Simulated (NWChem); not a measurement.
AlNH$_{5}$O$_{2}$Cl; SMILES of its parts N.[OH][Al]([OH])[Cl]

```xyz
10

Al    -0.0232     0.2896     0.2220
Cl    -0.2762    -1.8505     0.0081
O     -1.4225     1.1065     0.8286
H     -2.1023     0.5830     1.2700
O      1.5606     0.8700     0.6057
H      1.8964     0.7997     1.5069
N      0.0552     0.9109    -1.6992
H     -0.6647     1.6115    -1.8798
H     -0.0659     0.1415    -2.3582
H      0.9720     1.3342    -1.8523
```
Atoms are numbered in this order, from 1.

Level: B3LYP/6-31G* (spherical d) (NWChem), optimised geometry, unscaled harmonic frequencies. 

Question: List the harmonic frequencies with IR intensities, and the thermochemistry.

Answer: 
```tsv
frequency (cm⁻¹)	IR intensity (km/mol)
91	9.3
101	1.2
143	15.0
184	12.2
200	50.0
237	123.6
259	114.2
290	15.8
434	42.7
491	43.7
663	26.3
674	8.3
693	218.1
731	260.5
772	139.5
897	136.1
1285	275.6
1694	31.1
1697	33.1
3452	22.9
3572	56.0
3577	48.7
3837	43.9
3847	46.1
```

| Quantity | Value |
|---|---|
| zero-point energy | 42.6 kcal/mol |
| thermal correction to the enthalpy at 298.15 K (with zero-point energy) | 48.6 kcal/mol |
| heat capacity Cv | 28.2 cal/(mol K) |
| entropy at 298.15 K and 1 atm (symmetry number 1) | 90.1 cal/(mol K) |
| dipole moment | 4.09 D |

Rigid rotor and harmonic oscillator; modes under 100 cm⁻¹ make the entropy uncertain.
